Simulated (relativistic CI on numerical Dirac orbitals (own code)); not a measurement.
Computed by Dirac-Coulomb-Breit CI, separate exchange-only KLI orbitals for each configuration, QED by a radiative potential, unscaled Slater integrals (own radial code, finite nucleus).

Configurations in the expansion (outside the closed core [Ar]): 3d10 4s2, 3d10 4s 4p, 3d10 4p2, 3d10 4s 4d, 3d10 4s 4f, 3d10 4d2, 3d10 4p 4d, 3d10 4f2, 3d10 4p 4f, 3d10 4d 4f, 3d10 4s 5s, 3d10 4s 5p, 3d10 4s 5d, 3d10 4s 5f, 3d10 4s 5g, 3d10 4s 6s, 3d10 4s 6p, 3d9 4s2 4p, 3d10 4s 6d, 3d10 4s 6f, 3d10 4s 7s, 3d9 4s2 4d, 3d9 4s2 4f, 3d9 4s2 5s, 3d9 4s2 5p, 3d9 4s2 5d. Double excitations out of closed p, d and f shells are left out; levels of such configurations are missing from the list, as are those of other unlisted configurations, and high levels can miss mixing partners. These lack a partner that the ground configuration has and come out too high: 3d9 4s2 4p, 3d9 4s2 4d, 3d9 4s2 4f, 3d9 4s2 5s, 3d9 4s2 5p.

At this charge energies of transitions that change n are usually good to better than 1 %, and those within a shell (Δn = 0) to a few per cent.

Outline of the computed level scheme of Rf LXXV. Lowest level of each configuration: 3d10 4s2 1S_0 at 0.00 eV; 3d10 4s 4p 3P°_0 at 164.92 eV; 3d10 4p2 3P_0 at 373.98 eV; 3d10 4s 4d 3D_1 at 1066.80 eV; 3d10 4p 4d 3F°_2 at 1240.01 eV; 3d10 4s 4f 3F°_2 at 1460.89 eV; 3d10 4p 4f 3G_3 at 1642.03 eV; 3d10 4d2 3F_2 at 2145.57 eV.

Some strong electric-dipole decays among the lowest 45 levels: 3d10 4d2 3P_0 → 3d10 4p 4d 3D°_1 (2.7e+13 s⁻¹); 3d10 4p2 1S_0 → 3d10 4s 4p 1P°_1 (2.2e+13 s⁻¹); 3d10 4p 4d 3D°_1 → 3d10 4p2 3P_0 (1.9e+13 s⁻¹); 3d10 4s 4d 3D_2 → 3d10 4s 4p 3P°_1 (1.9e+13 s⁻¹); 3d10 4p 4d 3F°_3 → 3d10 4s 4d 3D_2 (1.6e+13 s⁻¹); 3d10 4s 4p 1P°_1 → 3d10 4s2 1S_0 (1.5e+13 s⁻¹); 3d10 4d2 3F_2 → 3d10 4p 4d 3F°_2 (1.4e+13 s⁻¹); 3d10 4d2 3P_1 → 3d10 4p 4d 3P°_2 (1.4e+13 s⁻¹).

LS names give the leading component of a level, which can be under half, so a name can repeat, a term be missing and a line seem to break the LS rules.

The run behind this needed 2.2 s of wall time on one thread of Arm Neoverse V1. The host was shared, so the time is rough.
